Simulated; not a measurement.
Results of a calculation; reference values are marked as such.
All-electron atom: W IV in [Kr] 4d10 4f14 5s1.5 5p6 5d3 5f0.5 (fractional occupations, a model configuration). Level of theory: Dirac Kohn-Sham, BLYP, spin-unpolarised, spherical densities, finite nucleus; open shells are shared between the two j in proportion to 2j + 1; Fermi nuclear charge, rms radius 5.3658 fm (a radial shooting solver on a logarithmic mesh with Libxc functionals).

Unscreened Slater integrals over Kohn-Sham orbitals (eV). Large and small components are both included.

| integral | value |
|---|---|
| F0(5f7/2,5f7/2) | 5.9693 |
| F2(5f7/2,5f7/2) | 3.1601 |
| F4(5f7/2,5f7/2) | 2.0707 |
| F6(5f7/2,5f7/2) | 1.5180 |
| F0(5f7/2,5f5/2) | 5.9809 |
| F2(5f7/2,5f5/2) | 3.1641 |
| F4(5f7/2,5f5/2) | 2.0726 |
| G2(5f7/2,5f5/2) | 3.1639 |
| G4(5f7/2,5f5/2) | 2.0725 |
| G6(5f7/2,5f5/2) | 1.5191 |
| F0(5f7/2,5d5/2) | 7.4940 |
| F2(5f7/2,5d5/2) | 2.2921 |
| F4(5f7/2,5d5/2) | 1.1781 |
| G1(5f7/2,5d5/2) | 1.8104 |
| G3(5f7/2,5d5/2) | 1.0883 |
| G5(5f7/2,5d5/2) | 0.76191 |
| F0(5f7/2,5d3/2) | 7.5101 |
| F2(5f7/2,5d3/2) | 2.2268 |
| G3(5f7/2,5d3/2) | 1.0237 |
| G5(5f7/2,5d3/2) | 0.71703 |
| F0(5f5/2,5f5/2) | 5.9925 |
| F2(5f5/2,5f5/2) | 3.1683 |
| F4(5f5/2,5f5/2) | 2.0746 |
| F0(5f5/2,5d5/2) | 7.5249 |
| F2(5f5/2,5d5/2) | 2.3180 |
| F4(5f5/2,5d5/2) | 1.1964 |
| G1(5f5/2,5d5/2) | 1.8532 |
| G3(5f5/2,5d5/2) | 1.1124 |
| G5(5f5/2,5d5/2) | 0.77817 |
| F0(5f5/2,5d3/2) | 7.5412 |
| F2(5f5/2,5d3/2) | 2.2527 |
| G1(5f5/2,5d3/2) | 1.7436 |
| G3(5f5/2,5d3/2) | 1.0476 |
| F0(5d5/2,5d5/2) | 14.264 |
| F2(5d5/2,5d5/2) | 7.4823 |
| F4(5d5/2,5d5/2) | 4.9635 |
| F0(5d5/2,5d3/2) | 14.442 |
| F2(5d5/2,5d3/2) | 7.5695 |
| G2(5d5/2,5d3/2) | 7.5627 |
| G4(5d5/2,5d3/2) | 5.0174 |
| F0(5d3/2,5d3/2) | 14.629 |
| F2(5d3/2,5d3/2) | 7.6694 |

The calculation behind this took 0.26 s (wall time) on one thread (processor not recorded).
